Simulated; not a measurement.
The numbers below are computed, except where a source is named.
Q: The mean radii <r> (bohr) of the occupied orbitals of an atom or ion are listed with their occupations. Code: a radial shooting solver on a logarithmic mesh with Libxc functionals. Model: Dirac Kohn-Sham, PBE, spin-unpolarised, spherical densities, finite nucleus; Fermi nuclear charge, rms radius of each element as measured or else 0.836 A^(1/3) + 0.57 fm.

| orbital | occ. | <r> |
|---|---|---|
| 1s1/2 | 2 | 0.01088 |
| 2s1/2 | 2 | 0.04470 |
| 2p1/2 | 2 | 0.03523 |
| 2p3/2 | 4 | 0.04757 |
| 3s1/2 | 2 | 0.1176 |
| 3p1/2 | 2 | 0.1093 |
| 3p3/2 | 4 | 0.1313 |
| 3d3/2 | 4 | 0.1122 |
| 3d5/2 | 6 | 0.1184 |
| 4s1/2 | 2 | 0.2528 |
| 4p1/2 | 2 | 0.2488 |
| 4p3/2 | 4 | 0.2898 |
| 4d3/2 | 4 | 0.2820 |
| 4d5/2 | 6 | 0.2933 |
| 4f5/2 | 6 | 0.2738 |
| 4f7/2 | 8 | 0.2791 |
| 5s1/2 | 2 | 0.5067 |
| 5p1/2 | 2 | 0.5181 |
| 5p3/2 | 4 | 0.6018 |
| 5d3/2 | 4 | 0.6470 |
| 5d5/2 | 6 | 0.6740 |
| 6s1/2 | 2 | 1.084 |
| 6p1/2 | 2 | 1.183 |
| 6p3/2 | 4 | 1.446 |
| 5f5/2 | 6 | 0.8531 |
| 5f7/2 | 8 | 0.8773 |
| 7s1/2 | 2 | 3.002 |
| 6d3/2 | 1.6 | 2.234 |
| 6d5/2 | 2.4 | 2.473 |

Name the element and its charge. Open shells, if any, are shared by 2j + 1.

A: Z = 106, seaborgium, charge 0: Sg in [Rn] 5f14 6d4 7s2. The 1s radius gives Z: for a bare nucleus <r> = (2 gamma + 1)/(2Z) with gamma = sqrt(1 - (Z/c)^2), 0.0107 bohr for Z = 106, and screening makes it slightly larger (0.01088 here). The occupations add up to 106, and the charge is Z minus that.

Run time: the calculation behind this took 0.2 s of wall time on one thread (processor not recorded).
